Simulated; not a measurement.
Consider the ligand exchange at the Si–S bond: `OC[SiH2]S` + `O=CO` → `O=CO[SiH2]CO` + H₂S.

Calculated with an electronic-structure code (gas phase, PBE0-D4/def2-TZVP geometries, no zero-point term in ΔE). CCSD(T)/CBS adds triple-zeta CCSD(T) − MP2 to the extrapolated MP2 energy (def2 sets, frozen cores). This one scheme is used for every species. DFT in def2-TZVPP. B3LYP here is the variant with VWN-RPA as its local correlation; programs differ in this. One conformer a species, not always the lowest.

```json
{"level": "PBE-D4", "ΔE (kJ/mol)": "-8.2", "difference from CCSD(T)/CBS": "16.0"}
{"level": "r2SCAN-D4", "ΔE (kJ/mol)": "-17.9", "difference from CCSD(T)/CBS": "6.3"}
{"level": "PBE0-D4", "ΔE (kJ/mol)": "-11.3", "difference from CCSD(T)/CBS": "12.9"}
{"level": "B3LYP-D4", "ΔE (kJ/mol)": "-24.1", "difference from CCSD(T)/CBS": "0.1"}
{"level": "ωB97X-V", "ΔE (kJ/mol)": "-22.9", "difference from CCSD(T)/CBS": "1.3"}
{"level": "ωB97M-V", "ΔE (kJ/mol)": "-23.0", "difference from CCSD(T)/CBS": "1.2"}
{"level": "B2PLYP", "ΔE (kJ/mol)": "-24.8", "difference from CCSD(T)/CBS": "-0.6"}
{"level": "PBE", "ΔE (kJ/mol)": "-7.6", "difference from CCSD(T)/CBS": "16.6"}
{"level": "r2SCAN", "ΔE (kJ/mol)": "-17.4", "difference from CCSD(T)/CBS": "6.8"}
{"level": "PBE0", "ΔE (kJ/mol)": "-10.8", "difference from CCSD(T)/CBS": "13.4"}
{"level": "B3LYP", "ΔE (kJ/mol)": "-23.5", "difference from CCSD(T)/CBS": "0.7"}
{"level": "HF/def2-TZVPP", "ΔE (kJ/mol)": "-35.7", "difference from CCSD(T)/CBS": "-11.5"}
{"level": "MP2/def2-TZVPP", "ΔE (kJ/mol)": "-22.7", "difference from CCSD(T)/CBS": "1.5"}
{"level": "SCS-MP2/def2-TZVPP", "ΔE (kJ/mol)": "-27.6", "difference from CCSD(T)/CBS": "-3.4"}
{"level": "CCSD/def2-TZVPP", "ΔE (kJ/mol)": "-28.1", "difference from CCSD(T)/CBS": "-3.9"}
{"level": "CCSD(T)/def2-TZVPP", "ΔE (kJ/mol)": "-26.1", "difference from CCSD(T)/CBS": "-1.9"}
{"level": "HF/def2-QZVPP", "ΔE (kJ/mol)": "-37.4", "difference from CCSD(T)/CBS": "-13.2"}
{"level": "MP2/def2-QZVPP", "ΔE (kJ/mol)": "-22.2", "difference from CCSD(T)/CBS": "2.0"}
{"level": "SCS-MP2/def2-QZVPP", "ΔE (kJ/mol)": "-26.8", "difference from CCSD(T)/CBS": "-2.6"}
{"level": "HF/CBS(def2)", "ΔE (kJ/mol)": "-37.6", "difference from CCSD(T)/CBS": "-13.4"}
{"level": "MP2/CBS(def2)", "ΔE (kJ/mol)": "-20.8", "difference from CCSD(T)/CBS": "3.4"}
{"level": "CCSD/CBS(def2)", "ΔE (kJ/mol)": "-26.2", "difference from CCSD(T)/CBS": "-2.0"}
{"level": "CCSD(T)/CBS", "ΔE (kJ/mol)": "-24.2", "difference from CCSD(T)/CBS": "0"}
```

Largest T1 diagnostic among the species: 0.016.

In def2-TZVPP, CCSD(T) changes the Hartree–Fock value by +9.5 kJ/mol (the triples alone add +1.9 kJ/mol) and MP2 changes it by +13.0 kJ/mol. From PBE to PBE0 (25 % exact exchange), in def2-TZVPP and without D4, ΔE moves by −3.2 kJ/mol.

CCSD(T)/CBS has its own doubt, a few kJ/mol and more with outer-core shells, so smaller differences from it don't rank the levels.

Wall times of runs on species here (3 to 12 atoms): PBE-D4/def2-TZVPP single point (4 runs), 0.2 to 2.8 s each on 2 to 4 threads; B3LYP-D4/def2-TZVPP single point (4 runs), 0.25 to 5.5 s each on 2 to 4 threads; B97M-V/def2-TZVPP single point (3 runs), 0.55 to 6.5 s each on 2 to 4 threads; PBE0-D4/def2-TZVP relaxation (4 runs), 0.6 to 38 s each on 2 to 4 threads; CCSD(T)/def2-TZVPP single point (4 runs), 0.3 s to 5.6 min each on 2 to 4 threads; CCSD(T)/def2-QZVPP single point (2 runs), 8 s to 8 min each on 2 threads. They ran on AMD EPYC or Arm Neoverse V2 (where recorded). Some hosts were shared, and the program was a development build.
